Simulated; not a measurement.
Consider the formal exchange of groups at the Si–Si bond: `FC[SiH2][SiH3]` + `NC/N=C/S` → `NC/N=C/[SiH3]` + `FC[SiH2]S`.

Gas-phase electronic energies from the program, PBE0-D4/def2-TZVP geometries. CCSD(T)/CBS adds triple-zeta CCSD(T) − MP2 to the extrapolated MP2 energy (def2 sets, frozen cores). Double bonds are as drawn, so ΔE can hold a change between cis and trans. Functionals use def2-TZVPP. B3LYP here is the variant with VWN-RPA as its local correlation; programs differ in this. Each species was taken in one conformer, which may not be the lowest.

Q: Is it downhill or uphill in electronic energy at CCSD(T)/CBS, and by how much? (An estimate is asked.)

A: the program gave: Downhill: ΔE = -63.9 kJ/mol.

Q: What do these levels give: PBE, r2SCAN, PBE0, B3LYP, HF/def2-TZVPP, MP2/def2-TZVPP? (Estimate.)

A: Computed: PBE -38.6, r2SCAN -49.1, PBE0 -47.0, B3LYP -53.9, HF/def2-TZVPP -73.8, MP2/def2-TZVPP -65.6 kJ/mol.

Largest T1 diagnostic among the species: 0.012.

In def2-TZVPP, CCSD(T) changes the Hartree–Fock value by +12.9 kJ/mol (the triples alone add +2.9 kJ/mol) and MP2 changes it by +8.2 kJ/mol. From PBE to PBE0 (25 % exact exchange), in def2-TZVPP and without D4, ΔE moves by −8.4 kJ/mol.

Wall-clock times of runs on species here (9 to 13 atoms): PBE0-D4/def2-TZVPP single point (4 runs), 1.9 to 3.2 s each; PBE0-D4/def2-TZVP vibrational analysis (2 runs), 1.8 to 2.1 min each. They ran on 2 to 4 threads of Arm Neoverse V1 or Arm Neoverse V2 (where recorded). Some hosts were shared with other jobs. The program was a development build.
